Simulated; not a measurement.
Reaction (formal exchange of groups at the Si–Sb bond): `[SiH3][SbH][Cl]` + `[SiH3]C(Cl)Cl` → `[SiH3]C([SiH3])(Cl)Cl` + `[Cl][SbH2]`

Isolated molecules relaxed with PBE0-D4/def2-TZVP; ΔE leaves out vibrations. CCSD(T)/CBS adds triple-zeta CCSD(T) − MP2 to the extrapolated MP2 energy (def2 sets, frozen cores). Functionals use def2-TZVPP. B3LYP here is the variant with VWN-RPA as its local correlation; programs differ in this. Elements past krypton have def2 core potentials. For Sb outer-core shells are correlated without core-valence functions, which leaves a few kJ/mol of doubt a bond.

CCSD(T)/CBS gives +37.6 kJ/mol.

**Question.** Another level gave +47.1 kJ/mol. Which?
A. PBE0/def2-TZVPP
B. B3LYP-D4/def2-TZVPP
C. MP2/def2-TZVPP
D. PBE-D4/def2-TZVPP

**Answer.** A. PBE0 47.1, MP2/def2-TZVPP 31.9, PBE-D4 42.7, B3LYP-D4 37.7 kJ/mol.

Largest T1 diagnostic among the species: 0.013.

The D4 term adds −7.7 kJ/mol with B3LYP and −4.1 kJ/mol with PBE0; it sums over pairs of atoms, weighted by their polarisabilities, and B3LYP, whose exchange is more repulsive, gets the larger term. In def2-TZVPP, CCSD(T) changes the Hartree–Fock value by −11.2 kJ/mol (the triples alone add −2.1 kJ/mol) and MP2 changes it by −11.9 kJ/mol.

CCSD(T)/CBS has its own doubt, a few kJ/mol and more with outer-core shells, so smaller differences from it don't rank the levels.

Wall times of runs on species here (4 to 11 atoms): PBE-D4/def2-TZVPP single point (4 runs), 0.85 to 3.4 s each; PBE0-D4/def2-TZVP vibrational analysis (3 runs), 16 to 85 s each. They ran on 2 to 4 threads of various AMD EPYC, Arm Neoverse and Intel Xeon processors (where recorded). Some hosts were shared, so the times are rough. The program was a development build.
